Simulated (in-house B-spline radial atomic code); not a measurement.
A radial electron density 4πr²n(r) was computed for an atom or ion in its tabulated ground configuration with an all-electron radial atomic-structure program (B-spline basis); method: Dirac-Hartree-Fock, average of configuration. Columns: r (bohr), 4πr²n(r) (electrons per bohr), bar.

```
0.000259    3.867 #
0.000314     5.16 #
0.000382    6.874 ##
0.000465    9.111 ##
0.000565    11.97 ###
0.000687    15.65 ####
0.000835    20.32 #####
 0.00102    26.36 ######
 0.00123    33.37 ########
  0.0015    42.43 ##########
 0.00182    53.01 #############
 0.00222    65.73 ################
  0.0027    79.91 ###################
 0.00328    95.18 #######################
 0.00398    110.7 ###########################
 0.00484    125.4 ##############################
 0.00589    137.5 #################################
 0.00716    145.3 ###################################
  0.0087    147.3 ####################################
  0.0106    143.7 ###################################
  0.0129    136.3 #################################
  0.0156    129.7 ###############################
   0.019    128.9 ###############################
  0.0231    138.1 #################################
  0.0281    156.2 ######################################
  0.0342    174.9 ##########################################
  0.0415    182.1 ############################################
  0.0505    171.9 ##########################################
  0.0614    153.4 #####################################
  0.0746      146 ###################################
  0.0907    159.4 #######################################
    0.11    175.7 ##########################################
   0.134    166.6 ########################################
   0.163    132.7 ################################
   0.198    109.7 ###########################
   0.241    116.1 ############################
   0.293    124.1 ##############################
   0.356    103.3 #########################
   0.433    62.94 ###############
   0.526    29.65 #######
    0.64    11.49 ###
   0.778    3.568 #
   0.946   0.7284 
    1.15  0.07898 
     1.4 0.003658 
     1.7 6.464e-05 
    2.07 3.071e-07
```

**Question.** Which atom or ion is it?
A. Pu32+
B. Am32+
C. U32+
D. Pu33+

**Answer.** A. The area under the curve, ∫4πr²n dr = ∫r·4πr²n d(ln r) on this logarithmic grid, is 62 electrons, which only this option has. The configuration is [Kr] 4d10 4f14 5s2.

Cost: a run of the calculation behind this took 0.8 s of wall time on one thread (processor not recorded).
